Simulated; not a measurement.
Results at the PBE0-D4/def2-TZVP geometry: HOMO energy (PBE0/def2-TZVPP) -7.44 eV; HOMO energy (PBE/def2-TZVPP) -6.32 eV; HOMO–LUMO gap (ωB97M-V/def2-TZVPP) 9.88 eV.

(1) Which molecule gave them?
A. `C#CB[SiH2]C`
B. `BC([SiH3])C#C`
C. `B[SiH]1CC1=C`
D. `O[CH]([SiH3])[GeH3]`

## Answers

(1) B. The others give `C#CB[SiH2]C`: -7.48, -6.33, 8.98; `O[CH]([SiH3])[GeH3]`: -7.70, -6.24, 11.73; `B[SiH]1CC1=C`: -7.09, -6.12, 8.59.

Wall times of runs on species here: PBE0-D4/def2-TZVP relaxation (4 runs), 12 to 69 s each. They ran on 4 threads of various AMD EPYC and Arm Neoverse processors. Shared hosts; development build.
